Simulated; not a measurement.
Cu(IH)(NCS) (C₄H₄CuN₃S), relaxed as a singlet with RKS PBE-D4/def2-SVP, starting from the GFN2-xTB geometry. Force threshold 0.02 eV/Å.

Start:

```tsv
atom	x (Å)	y (Å)	z (Å)
Cu1	1.3255	0.6035	-0.6747
C2	-0.2563	-0.1192	0.1259
N3	-1.0802	0.4702	1.0202
C4	-2.1143	-0.3534	1.3725
C5	-1.9415	-1.5027	0.6794
N6	-0.8086	-1.3369	-0.0694
H7	-0.9399	1.4021	1.3763
H8	-2.8720	-0.0647	2.0698
H9	-2.5210	-2.4014	0.6621
H10	-0.4244	-2.0294	-0.6920
N11	2.7944	1.2793	-1.4128
C12	3.7705	1.7279	-1.9024
S13	5.0679	2.3246	-2.5548
```

| step | energy (eV) | largest force component (eV/Å) | SCF passes |
| --- | --- | --- | --- |
| 1 | -64123.2251 | 2.081 | 23 |
| 2 | -64123.3637 | 0.996 | 24 |
| 3 | -64123.3888 | 0.229 | 25 |
| 4 | -64123.3901 | 0.054 | 25 |
| 5 | -64123.3901 | 0.017 | 26 |

Force components are those of the run's own axes.

End:

Cartesian coordinates in Å:
```
Cu 1.302 0.595 -0.660
C -0.236 -0.109 0.118
N -1.082 0.473 1.023
C -2.134 -0.354 1.386
C -1.957 -1.518 0.683
N -0.808 -1.339 -0.070
H -0.931 1.417 1.378
H -2.909 -0.059 2.098
H -2.549 -2.438 0.662
H -0.409 -2.032 -0.703
N 2.798 1.281 -1.415
C 3.792 1.737 -1.915
S 5.122 2.347 -2.585
```

By distances, no bond broke or formed. The bond that changes most is Cu1–C2, from 1.91 to 1.86 Å (atoms count from 1).

No frequencies were taken in this run, so the end may be a saddle point.

Hardware: 4 threads of AMD EPYC 9B45 on a shared host. Wall time 4 s.
